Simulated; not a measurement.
Trial structure: [BH2]+, start shape: bent 90.

```xyz
3

B      0.0000     0.0000    -0.5371
H      0.8057     0.0000     0.2686
H     -0.8057     0.0000     0.2686
```
Charge +1, spin multiplicity 1.

Where does a relaxation with frozen-core CCSD(T)/def2-TZVP, restricted take it?

After 7 energy evaluations the energy has fallen by 71.3 kcal/mol and the intended bonds are there, in a shape that is linear. The end point (D∞h): minimum.

Final geometry:
```xyz
3

B      0.0000     0.0000     0.0000
H      1.1770     0.0000     0.0000
H     -1.1770     0.0000     0.0000
```

Bonds are judged by distance (1.2 times the sum of covalent radii, 1.32 for bridging hydrogen, 1.5 where pieces are held stiffly; atoms across a flat four-ring of two O, N, S or halogen bridges, and doubly bridged s-block atoms, are not joined).
